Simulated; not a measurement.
Values are calculated unless marked as measured or tabulated.
The mendelevium ion Md65+, 36 electrons, occupied as [Kr]. Code: a radial shooting solver on a logarithmic mesh with Libxc functionals. Model: Dirac Kohn-Sham, exchange-only PBE, spin-unpolarised, spherical densities, finite nucleus; Fermi nuclear charge, rms radius 5.89 fm (estimated from 0.836 A^(1/3) + 0.57 fm).

Normalised radial functions P(r) = r R(r) (large component), r in bohr:

r           3d5/2
0.0007065  0.0000
0.0007966  0.0000
0.0008982  0.0001
0.001013   0.0001
0.001142   0.0001
0.001277   0.0002
0.00144    0.0003
0.001624   0.0004
0.001831   0.0005
0.002064   0.0007
0.002327   0.0010
0.002603   0.0014
0.002935   0.0019
0.003309   0.0027
0.003731   0.0038
0.004207   0.0053
0.004705   0.0072
0.005305   0.0100
0.005981   0.0139
0.006744   0.0192
0.007604   0.0264
0.008505   0.0355
0.009589   0.0486
0.01081    0.0663
0.01219    0.0899
0.01374    0.1213
0.01537    0.1596
0.01733    0.2126
0.01954    0.2811
0.02204    0.3685
0.02484    0.4785
0.02801    0.6147
0.03133    0.7683
0.03533    0.9633
0.03983    1.1900
0.04491    1.4460
0.05063    1.7251
0.05664    1.9968
0.06386    2.2849
0.072      2.5496
0.08118    2.7663
0.09153    2.9092
0.1024     2.9552
0.1154     2.8953
0.1301     2.7175
0.1467     2.4315
0.1654     2.0625
0.1851     1.6762
0.2086     1.2588
0.2352     0.8776
0.2652     0.5627
0.2991     0.3282
0.3372     0.1721
0.3771     0.0846
0.4252     0.0347
0.4794     0.0122
0.5406     0.0036
0.6095     0.0009
0.6817     0.0002
0.7686     0.0000
0.8667     0.0000

3d5/2: eigenvalue -8429.1 eV, 0 radial nodes, <r> = 0.122 bohr, 90 % of the charge inside 0.188 bohr.

The calculation behind this needed 0.13 s of wall time on one thread (processor not recorded).
